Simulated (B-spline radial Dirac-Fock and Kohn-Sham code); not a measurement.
## X-ray scattering factor of Pt³⁺

System: the Pt³⁺ ion, configuration 1s2 2s2 2p6 3s2 3p6 3d10 4s2 4p6 4d10 4f14 5s2 5p6 5d7.

Model: Dirac-Fock orbitals of the configuration average with a finite nucleus. Program: a radial finite-basis atomic code. f₀ is the Fourier transform of the spherical electron density, S the Waller-Hartree incoherent function, and s = sin θ/λ. The electron scattering factor follows from the Mott-Bethe formula f_e = 0.023934 Å⁻¹·(Z − f₀)/s².

```
s (Å⁻¹)      f₀       S  f_e (Å)
      0  75.000   0.000        –
   0.08  73.305   1.698   17.557
   0.09  72.875   2.103   15.142
   0.11  71.895   2.991   12.075
   0.13  70.774   3.951   10.234
   0.15  69.536   4.951    9.004
   0.18  67.512   6.470    7.748
   0.22  64.623   8.456    6.615
   0.26  61.658  10.364    5.786
   0.31  58.018  12.657    4.976
   0.37  53.920  15.321    4.210
   0.43  50.202  17.905    3.598
   0.52  45.331  21.565    2.892
   0.62  40.737  25.196    2.320
   0.74  36.041  28.893    1.834
   0.88  31.366  32.500    1.441
   1.05  26.638  36.277    1.115
   1.25  22.324  40.205    0.853
   1.48  18.855  44.217    0.646
   1.77  16.094  48.637    0.473
   2.11  13.976  52.880    0.344
   2.51  11.916  56.627    0.251
   2.99   9.642  59.850    0.183
```

f₀ starts at the number of electrons, 75, and has fallen to half at s ≈ 0.70 Å⁻¹. The sum of ⟨r²⟩ over the electrons is 37.27 bohr². For an ion f_e diverges as s goes to zero, because of the net charge.

Values without a named source are computed, but for edge energies of neutral atoms, which are taken from tables.
